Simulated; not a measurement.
Relaxation of CH$_{8}$BFN$_{2}$ (13 atoms, charge 0, multiplicity 1), to a largest force component of 0.03 eV/Å in at most 50 steps.

All numbers below come from RKS BLYP-D4/def2-SVP.

```xyz
13
Properties=species:S:1:pos:R:3
B -0.057 0.275 0.203
C -0.087 0.373 1.795
H -1.022 -0.026 2.244
H 0.780 -0.136 2.262
H -0.028 1.440 2.111
F 1.130 0.362 -0.455
N -1.236 0.275 -0.576
H -2.175 0.235 -0.181
H -1.207 0.247 -1.596
N -0.051 -2.440 0.636
H -0.854 -2.871 0.154
H 0.460 -3.217 1.083
H -0.459 -1.884 1.418
```

**Question.** Where does it end, and by what steps?

**Answer.** The run converged. The force dipped under the threshold on the way, but the program's further checks kept it going. After 44 steps the energy has fallen by 0.158 eV; H13 moved furthest, 1.68 Å.

```
step  energy less start (eV)  largest force component (eV/Å)  accepted
   0                  0.0000                           0.534       yes
   2                 -0.0442                           0.612       yes
   4                 -0.0634                           0.742       yes
   6                 -0.1051                           0.143       yes
   8                 -0.1103                           0.100       yes
  10                 -0.1133                           0.128       yes
  12                 -0.1107                           0.674        no
  14                 -0.1230                           0.146       yes
  16                 -0.1259                           0.087       yes
  18                 -0.1307                           0.165       yes
  20                 -0.1332                           0.080       yes
  22                 -0.1382                           0.186       yes
  24                 -0.1436                           0.078       yes
  26                 -0.1465                           0.048       yes
  28                 -0.1484                           0.064       yes
  30                 -0.1510                           0.155       yes
  32                 -0.1498                           0.170        no
  34                 -0.1538                           0.124        no
  36                 -0.1557                           0.036       yes
  38                 -0.1563                           0.059       yes
  40                 -0.1571                           0.042       yes
  42                 -0.1575                           0.061       yes
  44                 -0.1580                           0.019       yes
```

```xyz
13
Properties=species:S:1:pos:R:3
B -0.198 0.291 0.260
C -0.179 0.642 1.798
H -1.063 1.218 2.137
H -0.152 -0.310 2.370
H 0.734 1.215 2.068
F 0.924 -0.263 -0.305
N -1.285 0.525 -0.603
H -2.172 0.911 -0.284
H -1.274 0.260 -1.589
N -0.234 -2.767 0.946
H -0.673 -3.396 0.257
H 0.524 -2.295 0.430
H 0.243 -3.395 1.612
```

Time of the run: 55 s on 4 threads of Arm Neoverse V1 (shared host), peak memory 0.15 GiB.
